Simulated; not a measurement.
Q: The mean radii <r> (bohr) of the occupied orbitals of an atom or ion are listed with their occupations. Calculated with a radial shooting solver on a logarithmic mesh with Libxc functionals: scalar-relativistic Kohn-Sham, OLYP, spin-polarised, spherical densities, finite nucleus; Fermi nuclear charge, rms radius of each element as measured or else 0.836 A^(1/3) + 0.57 fm.

| orbital | occ. | <r> |
|---|---|---|
| 1s up | 1 | 0.009301 |
| 1s down | 1 | 0.009301 |
| 2s up | 1 | 0.03910 |
| 2s down | 1 | 0.03910 |
| 2p up | 3 | 0.04012 |
| 2p down | 3 | 0.04012 |
| 3s up | 1 | 0.1025 |
| 3s down | 1 | 0.1025 |
| 3p up | 3 | 0.1131 |
| 3p down | 3 | 0.1131 |
| 3d up | 5 | 0.1048 |
| 3d down | 5 | 0.1048 |
| 4s up | 1 | 0.2185 |
| 4s down | 1 | 0.2185 |
| 4p up | 3 | 0.2478 |
| 4p down | 3 | 0.2478 |
| 4d up | 5 | 0.2561 |
| 4d down | 5 | 0.2561 |
| 4f up | 7 | 0.2423 |
| 4f down | 7 | 0.2423 |
| 5s up | 1 | 0.4289 |
| 5s down | 1 | 0.4289 |
| 5p up | 3 | 0.5001 |
| 5p down | 3 | 0.5001 |
| 5d up | 5 | 0.5618 |
| 5d down | 5 | 0.5618 |
| 6s up | 1 | 0.8606 |
| 6s down | 1 | 0.8608 |
| 5f up | 7 | 0.6547 |
| 5f down | 7 | 0.6547 |
| 6p up | 3 | 1.076 |
| 6p down | 3 | 1.075 |
| 6d up | 5 | 1.473 |
| 6d down | 5 | 1.453 |
| 7s up | 1 | 2.066 |
| 7s down | 1 | 2.032 |
| 7p up | 3 | 3.212 |

Name the element and its charge. Open shells, if any, are filled with parallel spins first.

A: Z = 115, moscovium, charge 0: Mc in [Rn] 5f14 6d10 7s2 7p3. The 1s radius gives Z: for a bare nucleus <r> = (2 gamma + 1)/(2Z) with gamma = sqrt(1 - (Z/c)^2), 0.009077 bohr for Z = 115, and screening makes it slightly larger (0.009301 here). The occupations add up to 115, and the charge is Z minus that.

Run time: the run behind this took 0.35 s on one thread (processor not recorded).
